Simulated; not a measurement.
The numbers below are computed, except where a source is named.
Task: Coulomb parameter of the 4f shell of neutral europium in the model configuration [Xe] 4f5.5 6s2 6p1.5, as a second difference U = [E(n + 0.5) + E(n - 0.5) - 2 E(n)] / (0.5)^2 with all orbitals relaxed. "Bare": the charge of the atom changes with n. "Screened": the 6p shell takes up the change at fixed total charge, which measures U(4f,4f) + U(6p,6p) - 2 U(4f,6p). Code: a radial shooting solver on a logarithmic mesh with Libxc functionals. Model: Dirac Kohn-Sham, LDA (Slater exchange, Perdew-Wang correlation), spin-unpolarised, spherical densities, point nucleus; open shells are shared between the two j in proportion to 2j + 1. Estimate both.

Result: U(bare) = 15.313 eV, U(screened by 6p) = 9.467 eV, against the Slater integral F0(4f,4f) = 29.373 eV with frozen orbitals. The step up makes a negative ion, whose loosely bound charge lowers the bare value.

Run times: 5 timed runs behind this took 0.17 to 0.18 s of wall time each (median 0.17 s), on one thread (processor not recorded).
